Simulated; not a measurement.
Reactions of C2H7BOSe, SMILES `B[Se]C(C)O`.

Computed with an electronic-structure code on PBE0-D4/def2-TZVP structures; ΔE is electronic, products minus reactants. CCSD(T)/CBS adds triple-zeta CCSD(T) − MP2 to the extrapolated MP2 energy (def2 sets, frozen cores). This one scheme is used for every species. For Ge, Se outer-core shells are correlated without core-valence functions, which leaves a few kJ/mol of doubt a bond. Scalar relativity is left out up to krypton. One conformer a species, not always the lowest.

| reaction | MP2/CBS(def2) (eV) | CCSD/CBS(def2) (eV) | CCSD(T)/CBS(def2) (eV) |
| --- | --- | --- | --- |
| `B[Se]C(C)O` + `[SH][GeH3]` → `B[S][GeH3]` + `CC(O)[SeH]` | 0.18 | 0.16 | 0.17 |
| `B[Se]C(C)O` + `C=C[NH][GeH3]` → `B[N]([GeH3])C=C` + `CC(O)[SeH]` | -0.36 | -0.39 | -0.38 |
| `B[Se]C(C)O` + acetic acid → `BOC(C)=O` + `CC(O)[SeH]` | 0.10 | 0.00 | 0.05 |
| `B[Se]C(C)O` + silanol → `CC(O)O[SiH3]` + `B[SeH]` | 0.29 | 0.15 | 0.19 |
| `B[Se]C(C)O` + `N[SiH]([SiH3])S` → `BN[SiH]([SiH3])S` + `CC(O)[SeH]` | -0.30 | -0.35 | -0.33 |
| `B[Se]C(C)O` + H₂O → `CC(O)O` + `B[SeH]` | 0.24 | 0.08 | 0.14 |
| `B[Se]C(C)O` + CH₃OH → `B[SeH]` + `CC(O)CO` | -0.14 | -0.23 | -0.20 |
| `B[Se]C(C)O` + `N#C[SiH2]Cl` → `B[Se][SiH2]Cl` + `CC(O)C#N` | -0.40 | -0.43 | -0.39 |
| `B[Se]C(C)O` + `C1CC1` → `BC1CC1` + `CC(O)[SeH]` | 0.87 | 0.83 | 0.86 |
| `B[Se]C(C)O` + `[SiH3]Cl` → `B[Se][SiH2]Cl` + ethanol | -0.88 | -0.89 | -0.86 |

Largest T1 diagnostic: 0.015, for `BOC(C)=O`.

Wall-clock times of runs on species here (3 to 13 atoms): PBE0-D4/def2-TZVP relaxation (24 runs), 0.8 s to 4 min each on 2 to 4 threads, plus one NVIDIA H100 GPU for one of the runs; PBE0-D4/def2-TZVP vibrational analysis (18 runs), 0.8 s to 3 min each on 2 to 4 threads. They ran on various AMD EPYC, Arm Neoverse and Intel Xeon processors (where recorded). Some hosts and some GPUs were shared, so the times are rough. The program was a development build.
